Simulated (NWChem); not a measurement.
Species: BNH$_{5}$Cl; SMILES of its parts ClB.N

```xyz
8

B     -0.8110    -0.4023     0.0000
H     -1.4403    -0.5873     1.0350
H     -1.4401    -0.5875    -1.0351
Cl     0.1223     1.2117     0.0000
N      0.3775    -1.5256     0.0004
H      0.9806    -1.4090    -0.8287
H      0.0030    -2.4866     0.0014
H      0.9813    -1.4074     0.8287
```
Atoms are numbered in this order, from 1.

Computed with NWChem. Structure relaxed at the PBE-D3(BJ)/def2-SVP level. Core excitations by TDA in a window of 1s orbitals, non-relativistic and unshifted: absolute energies depend strongly on the exact-exchange share.

Task: Predict the results for Cl K edge, B3LYP/def2-TZVP. Quantities: first 1s excitation (eV); dipole oscillator strength of the first.

Result: 
| Property | Result |
|---|---|
| first 1s excitation (eV) | 2759.5 |
| dipole oscillator strength of the first | 0.0004 |
